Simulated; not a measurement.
V4+, configuration [Ar] 3d1. All-electron calculation, scalar-relativistic Kohn-Sham, TASK exchange with Perdew-Wang LDA correlation, spin-polarised, spherical densities, finite nucleus; open shells are filled with parallel spins first; meta-GGA in the generalised Kohn-Sham scheme; Fermi nuclear charge, rms radius 3.6002 fm. Program: a radial shooting solver on a logarithmic mesh with Libxc functionals.

Normalised radial functions P(r) = r R(r), r in bohr:

r           3p up  3p down   3d up
0.003946   0.0023   0.0023  0.0000
0.00561    0.0045   0.0045  0.0000
0.008042   0.0088   0.0088  0.0001
0.01143    0.0170   0.0169  0.0001
0.01626    0.0321   0.0320  0.0004
0.0233     0.0604   0.0601  0.0011
0.03314    0.1085   0.1079  0.0029
0.04712    0.1862   0.1853  0.0075
0.06753    0.3021   0.3006  0.0191
0.09603    0.4399   0.4377  0.0454
0.1365     0.5555   0.5526  0.1009
0.1957     0.5483   0.5451  0.2094
0.2783     0.2988   0.2961  0.3837
0.3957    -0.2104  -0.2111  0.6130
0.5672    -0.8091  -0.8076  0.8520
0.8064    -1.1021  -1.1014  0.9694
1.147     -0.9072  -0.9084  0.8587
1.644     -0.4450  -0.4456  0.5385
2.337     -0.1172  -0.1190  0.2239
3.323     -0.0137  -0.0144  0.0553

3p up: eigenvalue -99.230 eV, 1 radial node at r = 0.348 bohr, <r> = 0.968 bohr, 90 % of the charge inside 1.47 bohr. 3p down: eigenvalue -97.271 eV, 1 radial node at r = 0.347 bohr, <r> = 0.970 bohr, 90 % of the charge inside 1.47 bohr. 3d up: eigenvalue -55.039 eV, 0 radial nodes, <r> = 1.06 bohr, 90 % of the charge inside 1.70 bohr.

Empty levels of this run are not shown, since the potential may be unsettled where no density lies.

The run behind this needed 0.15 s of wall time on one thread (processor not recorded).
